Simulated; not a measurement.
All-electron atom: Sr4+ in [Ar] 3d9.75 4s2 4p4 5s0.25 (fractional occupations, a model configuration). All-electron calculation, non-relativistic Kohn-Sham, r2SCAN, spin-polarised, spherical densities, point nucleus; open shells are filled with parallel spins first (spin-orbit coupling, left out, can overturn this in heavy ions); meta-GGA in the generalised Kohn-Sham scheme; relativity is left out, which matters for an element this heavy. Program: a radial shooting solver on a logarithmic mesh with Libxc functionals.

Unscreened Slater integrals over Kohn-Sham orbitals (eV). They are taken over the spin-up orbitals.

F0(5s,5s): 8.3212
F0(5s,4p): 10.184
G1(5s,4p): 0.92668
F0(5s,4s): 10.319
G0(5s,4s): 0.62712
F0(5s,3d): 11.307
G2(5s,3d): 0.37765
F0(4p,4p): 17.144
F2(4p,4p): 9.1457
F0(4p,4s): 17.850
G1(4p,4s): 12.246
F0(4p,3d): 22.060
F2(4p,3d): 5.0660
G1(4p,3d): 1.6669
G3(4p,3d): 1.5894
F0(4s,4s): 18.670
F0(4s,3d): 23.701
G2(4s,3d): 1.9520
F0(3d,3d): 50.479
F2(3d,3d): 24.627
F4(3d,3d): 15.594

Derived for the open shells (J is the average intra-shell exchange parameter used in DFT+U). 3d: Racah B = F2/49 - 5 F4/441 = 0.3258 eV, C = 35 F4/441 = 1.238 eV, C/B = 3.80, F4/F2 = 0.633, J = (F2 + F4)/14 = 2.873 eV. 4p: J = F2/5 = 1.829 eV.

Timing: the run behind this took 0.31 s on one thread of Intel Xeon Platinum 8259CL. The host was shared, so the time is rough.
